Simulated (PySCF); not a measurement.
A species of formula C2H12OS2Si3 has this rotational fingerprint, computed with PBE0/pcSseg-1 in PySCF (dipole) on a GFN2-xTB geometry, gas phase:

| Quantity | Value |
| --- | --- |
| Rotational constants | A = 1232, B = 456.8, C = 362.2 MHz |
| Dipole components | \|μa\| = 1.09 D, \|μb\| = 0.55 D, \|μc\| = 0.06 D |
| Inertial defect | -121.01 u·Å² |
| κ | -0.78 |

Task: Which candidate fits, each taken in the one conformer that was computed?
A. `[CH3:1][SiH2:2][CH2:3][S:4][Si@H:5]([OH:6])[S:7][SiH3:8]` with C1–Si2–C3–S4 -63°, Si2–C3–S4–Si5 -90°, C3–S4–Si5–O6 -45°, S4–Si5–O6–H -135°, S4–Si5–S7–Si8 -46°
B. `[CH3:1][S:2][Si@H:3]([O:4][SiH3:5])[S:6][CH2:7][SiH3:8]` with C1–S2–Si3–O4 -41°, S2–Si3–O4–Si5 -75°, S2–Si3–S6–C7 -43°, Si3–S6–C7–Si8 167°

Result: B. It is CS[Si@H](O[SiH3])SC[SiH3], an asymmetric top, point group C1. The candidates at the same level (rigid rotor, commonest isotopes):

| SMILES | A (MHz) | B (MHz) | C (MHz) | μa (D) | μb (D) | μc (D) | Δ (u·Å²) | point group | rotor |
| --- | --- | --- | --- | --- | --- | --- | --- | --- | --- |
| CS[Si@H](O[SiH3])SC[SiH3] | 1232 | 456.8 | 362.2 | 1.09 | 0.55 | 0.06 | -121.01 | C1 | asymmetric top |
| C[SiH2]CS[Si@H](O)S[SiH3] | 1414 | 433.6 | 363.2 | 0.51 | 0.28 | 0.24 | -131.38 | C1 | asymmetric top |

`C[SiH2]CS[Si@H](O)S[SiH3]` has A 15 % too high. No structure here is proved a minimum.

Timing: of two timed runs behind this (PBE0/pcSseg-1 NMR shielding; inputs of 20 atoms), the shorter took 55 s of wall time and the longer 61 s, on one thread of Arm Neoverse V1. The hosts were shared with other jobs, which can slow a run.
